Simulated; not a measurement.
## Nudged elastic band run: BF2H3N

input.yaml

```yaml
crystal:
  periodic: [false, false, false]
  atoms:
    - { symbol: B, position_ang: [-0.079051, -0.035824, -0.283999] }
    - { symbol: F, position_ang: [0.050791, -0.580698, 0.911103] }
    - { symbol: F, position_ang: [1.003926, 0.459448, -0.853084] }
    - { symbol: "N", position_ang: [-1.315222, 0.014938, -0.922059] }
    - { symbol: H, position_ang: [-2.143394, -0.351021, -0.511516] }
    - { symbol: H, position_ang: [-1.435994, 0.420828, -1.821741] }
    - { symbol: H, position_ang: [0.117142, 0.07233, 4.326296] }
magnetization:
  spin_polarized: true
  initial_magnetization: 1
basis:
  gaussian: { orbitals: "6-31G*" }
hamiltonian:
  xc: hf
neb:
  order_check: false
  images: 5
  f_tol: 0.05
  max_iterations: 60
  final_atoms:
    - { symbol: B, position_ang: [0.12888228, 0.31407177, -0.97531055] }
    - { symbol: F, position_ang: [-0.52468643, -0.30977805, 2.18839071] }
    - { symbol: F, position_ang: [0.98984291, 0.3523246, 0.05336307] }
    - { symbol: "N", position_ang: [-1.19657502, -0.01194714, -0.76737549] }
    - { symbol: H, position_ang: [-1.86424477, -0.04900685, -1.50280864] }
    - { symbol: H, position_ang: [-1.55294894, -0.22814219, 0.14102903] }
    - { symbol: H, position_ang: [0.21792797, -0.06752113, 1.70771187] }
  initial_path:
    images:
      - { positions_ang: [[-0.079051, -0.035824, -0.283999], [0.050791, -0.580698, 0.911103], [1.003926, 0.459448, -0.853084], [-1.315222, 0.014938, -0.922059], [-2.143394, -0.351021, -0.511516], [-1.435994, 0.420828, -1.821741], [0.117142, 0.07233, 4.326296]] }
      - { positions_ang: [[-0.05277282, -0.02205266, -0.1896142], [0.03468037, -0.39498656, 1.13036342], [1.04986293, 0.31448422, -0.78957338], [-1.32475179, 0.01388689, -0.87256327], [-2.09814967, -0.50411253, -0.57069032], [-1.49027843, 0.5599418, -1.67667745], [0.07960741, 0.03283984, 3.81375519]] }
      - { positions_ang: [[-0.02649464, -0.00828131, -0.0952294], [0.01856975, -0.20927513, 1.34962385], [1.09579986, 0.16952044, -0.72606276], [-1.33428158, 0.01283578, -0.82306755], [-2.05290535, -0.65720407, -0.62986463], [-1.54456285, 0.69905561, -1.5316139], [0.04207282, -0.00665031, 3.30121439]] }
      - { positions_ang: [[-0.00021646, 0.00549003, -0.0008446], [0.00245912, -0.02356369, 1.56888427], [1.14173679, 0.02455665, -0.66255214], [-1.34381137, 0.01178466, -0.77357182], [-2.00766102, -0.8102956, -0.68903895], [-1.59884728, 0.83816941, -1.38655034], [0.00453823, -0.04614047, 2.78867358]] }
      - { positions_ang: [[0.04281646, 0.10835061, -0.32566658], [-0.17325606, -0.11896848, 1.77538642], [1.09110549, 0.13381263, -0.42391373], [-1.29473259, 0.00387406, -0.77150638], [-1.95985561, -0.55653269, -0.96029552], [-1.58354783, 0.48273221, -0.87735722], [0.07566814, -0.05326736, 2.42835301]] }
      - { positions_ang: [[0.08584937, 0.21121119, -0.65048856], [-0.34897125, -0.21437326, 1.98188857], [1.0404742, 0.24306862, -0.18527533], [-1.24565381, -0.00403654, -0.76944093], [-1.91205019, -0.30276977, -1.23155208], [-1.56824839, 0.12729501, -0.36816409], [0.14679806, -0.06039424, 2.06803244]] }
      - { positions_ang: [[0.12888228, 0.31407177, -0.97531055], [-0.52468643, -0.30977805, 2.18839071], [0.98984291, 0.3523246, 0.05336307], [-1.19657502, -0.01194714, -0.76737549], [-1.86424477, -0.04900685, -1.50280864], [-1.55294894, -0.22814219, 0.14102903], [0.21792797, -0.06752113, 1.70771187]] }
```

Run as:

```bash
$ dft run input.yaml --threads 1 --pin off --max-ram 2048MiB --backend cpu --events-out ev --progress --plain --runs-dir out
```

Output, in part (warnings, iteration lines):

```
NEB end point (image 0): max|allowed force component| = 1.089e-2 eV/Å (the criterion of neb.relax_end_points is 1.000e-2)
NEB end point (image 6): max|allowed force component| = 1.264e-2 eV/Å (the criterion of neb.relax_end_points is 1.000e-2)
NEB iter   1: max|band force component| = 1.210e2 eV/Å  barrier→ = 41.6376 eV  barrier← = 39.9219 eV  Δτ_max = 0.2000 Å  (348 SCF iters)
NEB iter   2: max|band force component| = 4.440e1 eV/Å  barrier→ = 16.9984 eV  barrier← = 15.2826 eV  Δτ_max = 0.2000 Å  (218 SCF iters)
NEB iter   3: max|band force component| = 2.864e1 eV/Å  barrier→ = 8.4624 eV  barrier← = 6.7467 eV  Δτ_max = 0.1999 Å  (188 SCF iters)
NEB iter   4: max|band force component| = 1.301e1 eV/Å  barrier→ = 4.1838 eV  barrier← = 2.4681 eV  Δτ_max = 0.1968 Å  (187 SCF iters)
NEB iter   5: max|band force component| = 1.115e1 eV/Å  barrier→ = 2.9388 eV  barrier← = 1.2230 eV  Δτ_max = 0.1946 Å  (172 SCF iters)
NEB iter   6: max|band force component| = 5.633e0 eV/Å  barrier→ = 2.6821 eV  barrier← = 0.9663 eV  Δτ_max = 0.1947 Å  (180 SCF iters)
NEB iter   7: max|band force component| = 5.999e0 eV/Å  barrier→ = 2.5360 eV  barrier← = 0.8202 eV  Δτ_max = 0.0997 Å  (180 SCF iters)
NEB iter   8: max|band force component| = 2.316e0 eV/Å  barrier→ = 2.2787 eV  barrier← = 0.5629 eV  Δτ_max = 0.1952 Å  (178 SCF iters)
NEB iter   9: max|band force component| = 1.438e0 eV/Å  barrier→ = 2.8416 eV  barrier← = 1.1258 eV  Δτ_max = 0.1950 Å  (177 SCF iters)
NEB iter  10: max|band force component| = 3.835e0 eV/Å  barrier→ = 2.6092 eV  barrier← = 0.8934 eV  Δτ_max = 0.1008 Å  (174 SCF iters)
NEB iter  11: max|band force component| = 8.815e-1 eV/Å  barrier→ = 2.6148 eV  barrier← = 0.8990 eV  Δτ_max = 0.2000 Å  (177 SCF iters)
NEB iter  12: max|band force component| = 6.381e-1 eV/Å  barrier→ = 2.9501 eV  barrier← = 1.2344 eV  Δτ_max = 0.2000 Å  (175 SCF iters)
NEB iter  13: max|band force component| = 1.211e0 eV/Å  barrier→ = 4.7460 eV  barrier← = 3.0303 eV  Δτ_max = 0.0822 Å  (182 SCF iters)
NEB iter  14: max|band force component| = 6.676e0 eV/Å  barrier→ = 4.2398 eV  barrier← = 2.5240 eV  CI = image 3  Δτ_max = 0.1956 Å  (179 SCF iters)
NEB iter  15: max|band force component| = 7.146e0 eV/Å  barrier→ = 4.1795 eV  barrier← = 2.4637 eV  CI = image 3  Δτ_max = 0.1966 Å  (181 SCF iters)
NEB iter  16: max|band force component| = 6.947e0 eV/Å  barrier→ = 3.9660 eV  barrier← = 2.2503 eV  CI = image 3  Δτ_max = 0.2000 Å  (177 SCF iters)
NEB iter  17: max|band force component| = 6.999e0 eV/Å  barrier→ = 3.6226 eV  barrier← = 1.9068 eV  CI = image 3  Δτ_max = 0.1971 Å  (175 SCF iters)
NEB iter  18: max|band force component| = 6.453e0 eV/Å  barrier→ = 3.3717 eV  barrier← = 1.6559 eV  CI = image 3  Δτ_max = 0.2000 Å  (174 SCF iters)
NEB iter  19: max|band force component| = 5.826e0 eV/Å  barrier→ = 3.3280 eV  barrier← = 1.6122 eV  CI = image 3  Δτ_max = 0.2000 Å  (174 SCF iters)
NEB iter  20: max|band force component| = 5.214e0 eV/Å  barrier→ = 3.8140 eV  barrier← = 2.0982 eV  CI = image 3  Δτ_max = 0.2000 Å  (174 SCF iters)
NEB iter  21: max|band force component| = 5.238e0 eV/Å  barrier→ = 3.9228 eV  barrier← = 2.2070 eV  CI = image 3  Δτ_max = 0.1974 Å  (175 SCF iters)
NEB iter  22: max|band force component| = 5.411e0 eV/Å  barrier→ = 4.6476 eV  barrier← = 2.9319 eV  CI = image 3  Δτ_max = 0.1976 Å  (179 SCF iters)
NEB iter  23: max|band force component| = 4.823e0 eV/Å  barrier→ = 4.7967 eV  barrier← = 3.0809 eV  CI = image 3  Δτ_max = 0.1970 Å  (180 SCF iters)
NEB iter  24: max|band force component| = 4.156e0 eV/Å  barrier→ = 5.4362 eV  barrier← = 3.7204 eV  CI = image 3  Δτ_max = 0.2000 Å  (180 SCF iters)
NEB iter  25: max|band force component| = 3.833e0 eV/Å  barrier→ = 5.2186 eV  barrier← = 3.5028 eV  CI = image 3  Δτ_max = 0.1986 Å  (180 SCF iters)
NEB iter  26: max|band force component| = 4.142e0 eV/Å  barrier→ = 4.6643 eV  barrier← = 2.9486 eV  CI = image 3  Δτ_max = 0.1974 Å  (178 SCF iters)
NEB iter  27: max|band force component| = 5.252e0 eV/Å  barrier→ = 3.5340 eV  barrier← = 1.8182 eV  CI = image 3  Δτ_max = 0.2000 Å  (175 SCF iters)
NEB iter  28: max|band force component| = 4.525e0 eV/Å  barrier→ = 2.8109 eV  barrier← = 1.0951 eV  CI = image 3  Δτ_max = 0.2000 Å  (176 SCF iters)
NEB iter  29: max|band force component| = 3.454e0 eV/Å  barrier→ = 2.2811 eV  barrier← = 0.5653 eV  CI = image 3  Δτ_max = 0.2000 Å  (175 SCF iters)
NEB iter  30: max|band force component| = 5.156e0 eV/Å  barrier→ = 3.2756 eV  barrier← = 1.5598 eV  CI = image 3  Δτ_max = 0.2000 Å  (175 SCF iters)
NEB iter  31: max|band force component| = 3.271e0 eV/Å  barrier→ = 2.0932 eV  barrier← = 0.3774 eV  CI = image 3  Δτ_max = 0.2000 Å  (175 SCF iters)
NEB iter  32: max|band force component| = 3.196e0 eV/Å  barrier→ = 2.0356 eV  barrier← = 0.3198 eV  CI = image 3  Δτ_max = 0.1961 Å  (176 SCF iters)
NEB iter  33: max|band force component| = 2.723e0 eV/Å  barrier→ = 2.2391 eV  barrier← = 0.5233 eV  CI = image 3  Δτ_max = 0.1972 Å  (175 SCF iters)
NEB iter  34: max|band force component| = 4.252e0 eV/Å  barrier→ = 3.0397 eV  barrier← = 1.3239 eV  CI = image 3  Δτ_max = 0.1989 Å  (175 SCF iters)
NEB iter  35: max|band force component| = 3.731e0 eV/Å  barrier→ = 2.7041 eV  barrier← = 0.9883 eV  CI = image 3  Δτ_max = 0.1978 Å  (176 SCF iters)
NEB iter  36: max|band force component| = 4.227e0 eV/Å  barrier→ = 2.4968 eV  barrier← = 0.7810 eV  CI = image 3  Δτ_max = 0.1986 Å  (171 SCF iters)
NEB iter  37: max|band force component| = 3.669e0 eV/Å  barrier→ = 2.3139 eV  barrier← = 0.5981 eV  CI = image 3  Δτ_max = 0.1982 Å  (168 SCF iters)
NEB iter  38: max|band force component| = 3.433e0 eV/Å  barrier→ = 2.1449 eV  barrier← = 0.4291 eV  CI = image 3  Δτ_max = 0.1979 Å  (175 SCF iters)
NEB iter  39: max|band force component| = 3.093e0 eV/Å  barrier→ = 1.9242 eV  barrier← = 0.2085 eV  CI = image 3  Δτ_max = 0.1989 Å  (178 SCF iters)
NEB iter  40: max|band force component| = 3.399e0 eV/Å  barrier→ = 2.1986 eV  barrier← = 0.4828 eV  CI = image 3  Δτ_max = 0.1967 Å  (171 SCF iters)
NEB iter  41: max|band force component| = 3.180e0 eV/Å  barrier→ = 2.6795 eV  barrier← = 0.9637 eV  CI = image 3  Δτ_max = 0.1942 Å  (173 SCF iters)
NEB iter  42: max|band force component| = 4.592e0 eV/Å  barrier→ = 1.9477 eV  barrier← = 0.2320 eV  CI = image 3  Δτ_max = 0.2000 Å  (177 SCF iters)
NEB iter  43: max|band force component| = 3.735e0 eV/Å  barrier→ = 2.4251 eV  barrier← = 0.7093 eV  CI = image 3  Δτ_max = 0.1973 Å  (175 SCF iters)
NEB iter  44: max|band force component| = 4.787e0 eV/Å  barrier→ = 2.8194 eV  barrier← = 1.1036 eV  CI = image 3  Δτ_max = 0.1949 Å  (177 SCF iters)
NEB iter  45: max|band force component| = 5.225e0 eV/Å  barrier→ = 2.4469 eV  barrier← = 0.7311 eV  CI = image 3  Δτ_max = 0.1939 Å  (182 SCF iters)
NEB iter  46: max|band force component| = 5.456e0 eV/Å  barrier→ = 3.2152 eV  barrier← = 1.4994 eV  CI = image 3  Δτ_max = 0.2000 Å  (183 SCF iters)
NEB iter  47: max|band force component| = 5.477e0 eV/Å  barrier→ = 2.5941 eV  barrier← = 0.8783 eV  CI = image 3  Δτ_max = 0.1949 Å  (172 SCF iters)
NEB iter  48: max|band force component| = 5.018e0 eV/Å  barrier→ = 2.2553 eV  barrier← = 0.5395 eV  CI = image 3  Δτ_max = 0.1969 Å  (168 SCF iters)
NEB iter  49: max|band force component| = 4.916e0 eV/Å  barrier→ = 2.1161 eV  barrier← = 0.4004 eV  CI = image 3  Δτ_max = 0.1989 Å  (179 SCF iters)
NEB iter  50: max|band force component| = 4.177e0 eV/Å  barrier→ = 1.8233 eV  barrier← = 0.1075 eV  CI = image 5  Δτ_max = 0.2000 Å  (169 SCF iters)
NEB iter  51: max|band force component| = 9.023e0 eV/Å  barrier→ = 1.8229 eV  barrier← = 0.1071 eV  CI = image 5  Δτ_max = 0.1000 Å  (178 SCF iters)
NEB iter  52: max|band force component| = 1.141e0 eV/Å  barrier→ = 1.8247 eV  barrier← = 0.1089 eV  CI = image 5  Δτ_max = 0.2000 Å  (163 SCF iters)
NEB iter  53: max|band force component| = 1.471e0 eV/Å  barrier→ = 1.8274 eV  barrier← = 0.1116 eV  CI = image 5  Δτ_max = 0.0997 Å  (171 SCF iters)
NEB iter  54: max|band force component| = 1.079e0 eV/Å  barrier→ = 1.8225 eV  barrier← = 0.1067 eV  CI = image 5  Δτ_max = 0.1009 Å  (172 SCF iters)
NEB iter  55: max|band force component| = 8.101e-1 eV/Å  barrier→ = 1.8244 eV  barrier← = 0.1086 eV  CI = image 5  Δτ_max = 0.1008 Å  (161 SCF iters)
NEB iter  56: max|band force component| = 2.751e0 eV/Å  barrier→ = 1.8571 eV  barrier← = 0.1413 eV  CI = image 4  Δτ_max = 0.1948 Å  (162 SCF iters)
NEB iter  57: max|band force component| = 1.372e0 eV/Å  barrier→ = 1.8749 eV  barrier← = 0.1591 eV  CI = image 5  Δτ_max = 0.2000 Å  (159 SCF iters)
NEB iter  58: max|band force component| = 1.604e0 eV/Å  barrier→ = 1.9664 eV  barrier← = 0.2506 eV  CI = image 4  Δτ_max = 0.1988 Å  (161 SCF iters)
NEB iter  59: max|band force component| = 1.642e0 eV/Å  barrier→ = 1.9484 eV  barrier← = 0.2326 eV  CI = image 5  Δτ_max = 0.1987 Å  (155 SCF iters)
NEB iter  60: max|band force component| = 1.359e0 eV/Å  barrier→ = 1.9981 eV  barrier← = 0.2823 eV  CI = image 4  Δτ_max = 0.1974 Å  (161 SCF iters)
Error: NEB band did not converge after 60 iterations: max|band force component| = 1.36e0 eV/Å (threshold 5.0e-2); raise `neb.max_iterations` in a new run, which can start from the last band evaluated (`neb.initial_path`, with `crystal.atoms` and `neb.final_atoms` set to its first and last images), …
```

It did not converge within its limit. The band didn't meet its force threshold, so its energies are provisional: the largest band force was still 1.36 eV/Å, and over the last iterations the top moved between 1.95 and 2.00 eV. Neighbouring images lie up to 3.0 Å apart, so the band is torn or far too coarse.

Final band (atoms are numbered from 1 in the order of the input):

```tsv
image	path coordinate (Å)	energy (eV)	B1–F2 (Å)	F2–H7 (Å)
0	0.00	0.00	1.32	3.48
1	2.96	0.00	1.32	4.79
2	5.92	0.00	1.32	4.52
3	8.88	0.00	1.32	3.32
4	11.84	2.00	3.14	0.91
5	14.46	1.89	2.92	0.91
6	16.63	1.72	3.29	0.92
```

Time of the run: 3.5 min on 1 thread of Arm Neoverse V2, on a shared host, peak memory 0.12 GiB.
